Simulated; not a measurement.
All-electron atom: Pr+ in [Kr] 4d10 4f3 5s2 5p5 6s1 5f1 (not the ground configuration).

Method: Dirac Kohn-Sham, LDA (Slater exchange, Perdew-Wang correlation), spin-unpolarised, spherical densities, finite nucleus; open shells fill j = l - 1/2 first; Fermi nuclear charge, rms radius 4.8919 fm; computed with a radial shooting solver on a logarithmic mesh with Libxc functionals.

Energy parts (Ry):
total: -18468.3688
kinetic: 19857.9033
electron-nucleus: -45021.6658
Hartree: 7114.1882
exchange-correlation: -418.7945

Orbitals (lengths in bohr, moments of r in powers of bohr; <r^-3> diverges for s and p1/2; r(90%) holds 90 % of the orbital's charge):
\begin{tabular}{lrrrrrrr}
orbital & occ. & eigenvalue (Ry) & <r^2> & <r^4> & <r^-3> & r(90%) & small-component weight \\ \hline
1s1/2 & 2 & -3068.290 & 0.0007908 & 1.650e-06 & - & 0.0435 & 4.77e-02 \\
2s1/2 & 2 & -494.3324 & 0.01249 & 0.0002697 & - & 0.159 & 1.04e-02 \\
2p1/2 & 2 & -467.4927 & 0.009137 & 0.0001690 & - & 0.142 & 1.04e-02 \\
2p3/2 & 4 & -432.0923 & 0.01039 & 0.0002124 & 7504 & 0.150 & 9.79e-03 \\
3s1/2 & 2 & -107.3742 & 0.08488 & 0.01092 & - & 0.400 & 3.20e-03 \\
3p1/2 & 2 & -95.92639 & 0.07975 & 0.01010 & - & 0.394 & 3.15e-03 \\
3p3/2 & 4 & -88.91589 & 0.08722 & 0.01201 & 1527 & 0.411 & 2.97e-03 \\
3d3/2 & 4 & -68.85295 & 0.07101 & 0.009087 & 251.9 & 0.384 & 2.85e-03 \\
3d5/2 & 6 & -67.34004 & 0.07312 & 0.009589 & 228.2 & 0.389 & 2.80e-03 \\
4s1/2 & 2 & -22.10276 & 0.4384 & 0.2803 & - & 0.896 & 9.95e-04 \\
4p1/2 & 2 & -17.81929 & 0.4673 & 0.3278 & - & 0.933 & 9.27e-04 \\
4p3/2 & 4 & -16.30167 & 0.5093 & 0.3892 & 331.2 & 0.974 & 8.65e-04 \\
4d3/2 & 4 & -9.25471 & 0.6061 & 0.6012 & 45.24 & 1.09 & 7.14e-04 \\
4d5/2 & 6 & -8.98877 & 0.6231 & 0.6355 & 40.54 & 1.10 & 6.98e-04 \\
4f5/2 & 3 & -1.09320 & 1.569 & 6.849 & 4.571 & 1.90 & 3.53e-04 \\
4f7/2 & 0 & -1.06662 & 1.610 & 7.241 & 4.432 & 1.92 & 3.47e-04 \\
5s1/2 & 2 & -3.84273 & 2.489 & 9.083 & - & 2.14 & 2.19e-04 \\
5p1/2 & 2 & -2.67241 & 3.130 & 14.85 & - & 2.42 & 1.76e-04 \\
5p3/2 & 3 & -2.45141 & 3.442 & 17.97 & 47.92 & 2.54 & 1.61e-04 \\
5d3/2 & 0 & -0.93824 & 7.204 & 87.69 & 3.555 & 3.79 & 7.91e-05 \\
5d5/2 & 0 & -0.91769 & 7.431 & 93.24 & 3.164 & 3.85 & 7.68e-05 \\
5f5/2 & 1 & -0.18945 & 66.28 & 6848 & 0.06321 & 11.4 & 9.04e-06 \\
5f7/2 & 0 & -0.18910 & 66.59 & 6905 & 0.06371 & 11.4 & 9.11e-06 \\
6s1/2 & 1 & -0.85373 & 15.00 & 326.3 & - & 5.24 & 4.18e-05 \\
6p1/2 & 0 & -0.60090 & 21.45 & 677.0 & - & 6.31 & 3.00e-05 \\
6p3/2 & 0 & -0.56981 & 23.28 & 794.8 & 6.815 & 6.56 & 2.80e-05 \\
\end{tabular}

The highest occupied level is 5f5/2 at -2.578 eV. The configuration is held as typed, so some empty levels lie below it. The density falls to 0.001 e/bohr^3 at r = 4.81 bohr. The electron density at the nucleus is 4.152e+05 e/bohr^3. Summed over all electrons, <r^2> = 119.0 bohr^2, which gives a Langevin (diamagnetic) susceptibility term of -94.3 x 10^-6 cm^3/mol.

Time and hardware: the run behind this needed 0.19 s of wall time on one thread (processor not recorded).
